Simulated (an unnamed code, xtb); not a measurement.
# C2H7BZn: which of two structures lies lower

We compare X, a singlet given by its coordinates, with Y, a singlet given by its coordinates. Both are isolated molecules in the gas phase, relaxed with B3LYP-D3(BJ)/def2-SVP.

X (Å):

| atom | x (Å) | y (Å) | z (Å) |
| --- | --- | --- | --- |
| C | 0.3191 | 1.3225 | 1.5950 |
| C | -0.0110 | 0.3418 | 0.4449 |
| B | -0.9392 | 1.1272 | -0.5702 |
| Zn | -1.4224 | -0.4304 | -2.3062 |
| H | 0.8423 | 2.2188 | 1.2236 |
| H | -0.5944 | 1.6636 | 2.1090 |
| H | 0.9679 | 0.8489 | 2.3506 |
| H | -0.5021 | -0.5488 | 0.8711 |
| H | 0.9334 | 0.0043 | -0.0135 |
| H | -2.1239 | 1.2541 | -0.3361 |
| H | -0.4489 | 1.8914 | -1.3763 |

Close contacts (Å): C1–C2 1.55, C2–B3 1.58, B3–Zn4 2.38, C1–H5 1.10, C1–H6 1.10, C1–H7 1.10, C2–H8 1.10, C2–H9 1.10, B3–H10 1.21, B3–H11 1.21.

Y (Å):

| atom | x (Å) | y (Å) | z (Å) |
| --- | --- | --- | --- |
| C | -0.7685 | 1.2658 | -0.3284 |
| C | -0.8759 | -0.0860 | 0.3567 |
| B | 0.3707 | 1.1254 | 0.7250 |
| Zn | 0.5520 | -0.6197 | 1.8852 |
| H | -1.5912 | 1.9553 | -0.1189 |
| H | -0.5062 | 1.2252 | -1.3894 |
| H | 0.2544 | 1.6242 | 1.8371 |
| H | 1.4967 | 0.7883 | 0.3825 |
| H | -1.7760 | -0.2189 | 0.9713 |
| H | -0.6918 | -0.9483 | -0.2976 |
| H | 1.1377 | -1.5763 | 2.9370 |

Close contacts (Å): C1–C2 1.52, C1–B3 1.56, C2–B3 1.78, C2–Zn4 2.16, B3–Zn4 2.10, C1–H5 1.09, C1–H6 1.09, C2–H9 1.10, C2–H10 1.10, B3–H7 1.22, B3–H8 1.22, Zn4–H11 1.54.

Q: Estimate E(Y) − E(X) at the level CCSD(T)/def2-SVP + ΔMP2/def2-TZVPP.

A: Calculated at CCSD(T)/def2-SVP + ΔMP2/def2-TZVPP: E(Y) − E(X) = +4.7 kcal/mol, so structure X lies lower.

Level by level:

```csv
level,geometry,E(Y) − E(X) (kcal/mol),departure from the last row (kcal/mol),"job, with rough time for the two"
B3LYP-D3(BJ)/def2-SVP,B3LYP-D3(BJ)/def2-SVP,+6.6,+1.9,"optimisation, 42 s"
HF/def2-SVP,B3LYP-D3(BJ)/def2-SVP,+9.9,+5.3,part of the CCSD(T) run
MP2/def2-SVP,B3LYP-D3(BJ)/def2-SVP,−4.9,−9.6,part of the CCSD(T) run
CCSD(T)/def2-SVP,B3LYP-D3(BJ)/def2-SVP,+1.3,−3.3,single point
CCSD(T)/def2-SVP + ΔMP2/def2-TZVPP,B3LYP-D3(BJ)/def2-SVP,+4.7,,"single point, 47 s"
```

MP2/def2-SVP puts the two in the other order. The largest departure from CCSD(T)/def2-SVP + ΔMP2/def2-TZVPP is that of MP2/def2-SVP, 9.6 kcal/mol. Levels run at GFN2-xTB geometries aren't shown. The last row adds to CCSD(T) the change of the MP2 difference between the two basis sets, here +3.3 kcal/mol, a large step that makes the value less sure.

With harmonic frequencies from B3LYP-D3(BJ)/def2-SVP (ideal gas, rigid rotor, one conformer each, 600 K, 1 atm): on the last row, ΔE + ΔZPE = +2.0 kcal/mol. A mode under 50 cm⁻¹ makes harmonic enthalpies and free energies unreliable, so none is given.

The correlated steps freeze 8 core orbitals; the last core shell of Zn is correlated, in a basis made for valence electrons. Run with the unnamed code; the last row on 2 threads of Arm Neoverse V1 on a shared host.
